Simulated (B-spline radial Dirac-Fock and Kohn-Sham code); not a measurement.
**How the binding energies of Rf⁸⁶⁺ add up**

System: rutherfordium as Rf⁸⁶⁺, [Ne] 3s2 3p6 (predicted ground configuration); nuclear rms radius 5.9532 fm (A = 267).

The run's input, task.json:

```json
{"items": [{
  "Z": 104,
  "q": 86,
  "cfg": [[1, 0, 2], [2, 0, 2], [2, 1, 6], [3, 0, 2], [3, 1, 6]],
  "A": 267,
  "rrms": 5.9532,
  "do": ["binding"]
}]}
```

Run with: `python xray_run.py task.json out`

These are calculated numbers from an atomic code on a B-spline grid; the model is relaxed Dirac-Fock hole states (ΔSCF) with Breit and QED corrections and a finite nucleus. Electron correlation is not included. Energies are counted from the vacuum level.

All terms are in eV, carry their sign (relaxation lowers the binding energy) and add up to the binding energy; ⟨r⟩ is the mean radius of the orbital in the initial state.

| subshell | −ε (Koopmans) | relaxation | Breit | self-energy | vacuum polarisation | binding energy | ⟨r⟩ (bohr) |
| --- | --- | --- | --- | --- | --- | --- | --- |
| 1s | 166363.6 | -47.68 | -745.86 | -576.04 | 175.32 | 165169.3 | 0.011 |
| 2s | 39266.9 | -10.48 | -98.13 | -105.29 | 31.64 | 39084.6 | 0.046 |
| 2p1/2 | 38345.2 | -14.83 | -159.52 | -17.57 | 6.02 | 38159.3 | 0.036 |
| 2p3/2 | 31037.7 | -9.42 | -71.79 | -10.53 | -0.74 | 30945.2 | 0.048 |
| 3s | 15370.4 | -1.31 | -24.14 | -27.58 | 8.42 | 15325.8 | 0.115 |
| 3p1/2 | 14994.6 | -1.79 | -39.22 | -5.76 | 1.87 | 14949.7 | 0.107 |
| 3p3/2 | 13028.8 | -1.12 | -17.67 | -3.74 | -0.20 | 13006.1 | 0.125 |

For the deepest level, K (1s), the Breit terms make up -0.452 % of the binding energy, QED -0.243 % and orbital relaxation -0.029 %.

Spin-orbit splittings: 2p 7214.0 eV, 3p 1943.6 eV.

Going to the tabulated ground configuration of the next ion removes an electron from M3 (3p3/2), computed at 13006.1 eV. NIST lists 13010 ± 240 eV as the ionisation energy of this species (theoretical), +3.93 eV from the computed value, within the stated uncertainty.
